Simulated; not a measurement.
Relaxation of CH5BFN (9 atoms, charge 0, multiplicity 1), to a largest force component of 0.03 eV/Å in at most 50 steps.

Computed with UKS PBE0-D4/6-31G* in the program.

```xyz
9
Properties=species:S:1:pos:R:3:forces:R:3
B -0.801 0.423 0.776 0.07 -0.06 -0.10
N 1.715 -0.292 -0.341 -0.16 -0.01 0.05
C -1.467 -0.110 -0.320 -0.14 0.10 0.06
H 0.816 -0.771 -0.345 0.22 -0.06 0.00
F -0.327 0.889 1.883 0.02 0.00 0.00
H 1.591 0.635 -0.732 -0.01 0.04 -0.02
H 2.029 -0.198 0.618 0.02 0.00 0.04
H -1.021 -0.276 -1.294 -0.03 -0.01 -0.01
H -2.535 -0.300 -0.244 -0.01 -0.01 -0.02
```

**Question.** Where does it end, and by what steps?

**Answer.** The forces met the threshold. After 20 steps the energy has fallen by 1.408 eV; H4 moved furthest, 1.08 Å. Joined: B1–N2 (2.84 → 1.62 Å).

```json
{"step": "0", "energy less start (eV)": "0.0000", "largest force component (eV/Å)": "0.222", "accepted": "yes"}
{"step": "1", "energy less start (eV)": "-0.0028", "largest force component (eV/Å)": "0.632", "accepted": "yes"}
{"step": "2", "energy less start (eV)": "-0.0196", "largest force component (eV/Å)": "0.635", "accepted": "yes"}
{"step": "3", "energy less start (eV)": "-0.0533", "largest force component (eV/Å)": "0.576", "accepted": "yes"}
{"step": "4", "energy less start (eV)": "-0.0661", "largest force component (eV/Å)": "0.268", "accepted": "yes"}
{"step": "5", "energy less start (eV)": "-0.0680", "largest force component (eV/Å)": "0.416", "accepted": "yes"}
{"step": "6", "energy less start (eV)": "-0.0746", "largest force component (eV/Å)": "0.281", "accepted": "yes"}
{"step": "7", "energy less start (eV)": "-0.0850", "largest force component (eV/Å)": "0.236", "accepted": "yes"}
{"step": "8", "energy less start (eV)": "-0.1034", "largest force component (eV/Å)": "0.503", "accepted": "yes"}
{"step": "9", "energy less start (eV)": "-0.1583", "largest force component (eV/Å)": "0.817", "accepted": "yes"}
{"step": "10", "energy less start (eV)": "-0.4060", "largest force component (eV/Å)": "1.952", "accepted": "yes"}
{"step": "11", "energy less start (eV)": "-0.9471", "largest force component (eV/Å)": "1.532", "accepted": "yes"}
{"step": "12", "energy less start (eV)": "-1.2384", "largest force component (eV/Å)": "1.084", "accepted": "yes"}
{"step": "13", "energy less start (eV)": "-1.3154", "largest force component (eV/Å)": "0.443", "accepted": "yes"}
{"step": "14", "energy less start (eV)": "-1.3388", "largest force component (eV/Å)": "0.356", "accepted": "yes"}
{"step": "15", "energy less start (eV)": "-1.3779", "largest force component (eV/Å)": "0.219", "accepted": "yes"}
{"step": "16", "energy less start (eV)": "-1.4014", "largest force component (eV/Å)": "0.110", "accepted": "yes"}
{"step": "17", "energy less start (eV)": "-1.4029", "largest force component (eV/Å)": "0.580", "accepted": "yes"}
{"step": "18", "energy less start (eV)": "-1.3805", "largest force component (eV/Å)": "0.809", "accepted": "no"}
{"step": "19", "energy less start (eV)": "-1.4077", "largest force component (eV/Å)": "0.037", "accepted": "yes"}
{"step": "20", "energy less start (eV)": "-1.4078", "largest force component (eV/Å)": "0.005", "accepted": "yes"}
```

```xyz
9
Properties=species:S:1:pos:R:3
B -0.360 0.068 0.541
N 1.162 -0.109 0.019
C -1.382 0.104 -0.443
H 1.596 -0.958 0.385
F -0.294 0.146 1.901
H 1.149 -0.162 -0.998
H 1.755 0.673 0.299
H -1.192 0.019 -1.513
H -2.433 0.219 -0.192
```

The run took 18 s on 2 threads of AMD EPYC 9R45 96-Core Processor (Zen 5), on a shared host, peak memory 0.2 GiB.
